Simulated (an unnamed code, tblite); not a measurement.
Spin states of trans-[Co(H2O)2(CN)4]- (C₄H₄CoN₄O₂⁻), formally d⁶, each relaxed with PBE-D4/def2-SVP in the unnamed code. Electronic energies in the gas phase.

The xTB rows come from tblite. The name describes the singlet; other states may take another shape.

Singlet geometry (C2h within 0.1 Å):

Cartesian coordinates in Å:
```
Co 0.000 0.000 0.000
O 1.523 -0.608 -1.153
H 2.223 -0.497 -0.465
H 1.591 0.225 -1.680
O -1.524 0.605 1.152
H -1.593 -0.230 1.677
H -2.223 0.495 0.462
C -1.348 -0.429 -1.281
N -2.326 -0.600 -1.920
C 1.349 0.430 1.280
N 2.329 0.604 1.917
C 0.245 1.696 -0.841
N 0.555 2.637 -1.484
C -0.245 -1.695 0.844
N -0.556 -2.632 1.492
```

Triplet geometry (C2h within 0.1 Å):

```xyz
15

Co    0.004    0.000   -0.002
O    -1.771    1.181   -0.892
H    -1.186    1.502   -1.613
H    -1.652    1.868   -0.199
O     1.771   -1.189    0.899
H     1.647   -1.874    0.205
H     1.181   -1.502    1.620
C    -0.983   -0.881    1.398
N    -1.455   -1.488    2.294
C     0.981    0.887   -1.405
N     1.437    1.500   -2.306
C     0.143    1.545    1.140
N     0.104    2.549    1.761
C    -0.132   -1.546   -1.142
N    -0.090   -2.552   -1.759
```

Quintet geometry (C2h within 0.1 Å):

Cartesian coordinates in Å:
```
Co 0.004 0.000 -0.009
O 1.399 0.159 1.697
H 2.192 0.195 1.112
H 1.323 -0.802 1.907
O -1.405 -0.156 -1.698
H -1.342 0.806 -1.909
H -2.189 -0.201 -1.102
C -1.782 0.114 1.073
N -2.940 0.100 1.322
C 1.793 -0.119 -1.075
N 2.950 -0.107 -1.327
C 0.146 -2.031 0.458
N 0.435 -3.030 1.024
C -0.148 2.033 -0.459
N -0.435 3.039 -1.014
```

Run but left out: HF/STO-3G (singlet: restricted singlet, unstable in another Hartree–Fock run and untested here); HF/def2-SVPD, MP2/def2-SVPD (singlet: restricted singlet, unstable towards broken spin symmetry); LDA (SPW92)/def2-TZVPD (quintet: an occupied level 0.09 eV above an empty one).

Only these spin states were relaxed.

```csv
level,triplet − singlet (kJ/mol),quintet − singlet (kJ/mol),lowest of these,remarks
GFN2-xTB,46.8,378.3,singlet,–
r2SCAN-D4/def2-TZVPD,40.0,227.8,singlet,restricted SCF unstable in HF (singlet)
```

Estimate the rows for GFN1-xTB, PBE-D4/def2-TZVPD.


```csv
level,triplet − singlet (kJ/mol),quintet − singlet (kJ/mol),lowest of these,remarks
GFN1-xTB,117.9,470.4,singlet,–
PBE-D4/def2-TZVPD,53.8,275.7,singlet,restricted SCF unstable in HF (singlet)
```

The xTB methods have no term that favours high spin, so they put low spin too low.

How do the metal–ligand distances follow the spin state?


```tsv
state	donor atoms	mean metal–ligand distance (Å)	range (Å)
singlet	6	1.941	1.91–2.00
triplet	6	2.055	1.93–2.31
quintet	6	2.128	2.09–2.21
```

⟨S²⟩ at PBE0-D4/def2-TZVPD: singlet 0.00 (pure 0.00), quintet 6.01 (pure 6.00).

Wall times with 15 atoms in the input: PBE-D4/def2-SVP relaxation in the unnamed code (3 runs), 30 to 50 s each on 4 threads; PBE-D4/def2-TZVPD single point in the unnamed code (3 runs), 23 to 91 s each on 4 threads; r2SCAN-D4/def2-TZVPD single point in the unnamed code (3 runs), 42 s to 4.9 min each on 4 threads. They ran on AMD EPYC 7R43. Each time covers all that its run computed. The hosts were shared, so the times are rough. The unnamed code was a development build.
